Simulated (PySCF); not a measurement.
# Spin states of AtF⁺

Unrestricted PBE0; basis At cc-pVDZ-PP with ECP60, F cc-pVDZ; scalar-relativistic core potentials; PySCF 2.14. Outer shells of the fragments: At+ 5d10 6s2 6p4; F 2s2 2p5.

Followed along the bond (rough minima from three points):

| 2Ms+1 | unpaired | ⟨S²⟩ at the start | R at minimum (Å) | Te (eV) |
| --- | --- | --- | --- | --- |
| 2 | π ↑ | 0.75 | 1.99 | 0.00 |
| 4 | σ ↑, π ↑↑ | 3.76 | 2.18 | 1.25 |
| 2 | σ ↓, π ↑↑ | 1.76 | 2.21 | 1.84 |
| 2 | σ ↑, π ↑↓ | 1.76 | 2.19 | 1.88 |

Solutions found at the starting distance of 2.140 Å, counted from the lowest of them; the search is not exhaustive and high or unbound solutions are not listed, so other states can lie among these:

```tsv
2Ms+1	unpaired	term	E (eV)	⟨S²⟩	⟨Lz²⟩	μ (D)
2	π ↑	²Π	0.00	0.75	1.00	-2.72
4	σ ↑, π ↑↑	⁴Σ⁻	0.99	3.76	0.00	-2.39
2	σ ↓, π ↑↑	mixed	1.61	1.76	0.00	-2.30
2	σ ↑, π ↑↓	mixed	1.63	1.76	2.01	-2.26
2	σ ↑	mixed	2.58	0.75	2.00	-2.08
4	σ ↑, π ↑↑	mixed	3.18	3.75	2.00	1.24
```

A term symbol is given only where ⟨S²⟩ and ⟨Lz²⟩ are close to those of a pure state; real π, δ and φ orbitals otherwise mix terms. A positive dipole points towards F; it is taken about the centre of mass and depends on that origin.

Problem. Compare the gap between the two lowest followed solutions at the starting distance with the gap between their minima.

Solution. At PBE0 the second solution (quartet, unpaired electrons σ ↑, π ↑↑) lies +0.99 eV from the first (doublet, unpaired electrons π ↑) at 2.140 Å and +1.25 eV at the minima; the two curves relax by different amounts, since their minima lie near 2.18 and 1.99 Å.

These are scalar-relativistic numbers at best; spin–orbit coupling would shift them, the dissociation energy most. Counting both spins, an empty level lies below a filled one in some of these solutions, because spin and occupation are held.

Run time: the PySCF run behind this (2 atoms in its input) took 7 s of wall time on one thread of Arm Neoverse V1. The host was shared with other jobs, which can slow a run.
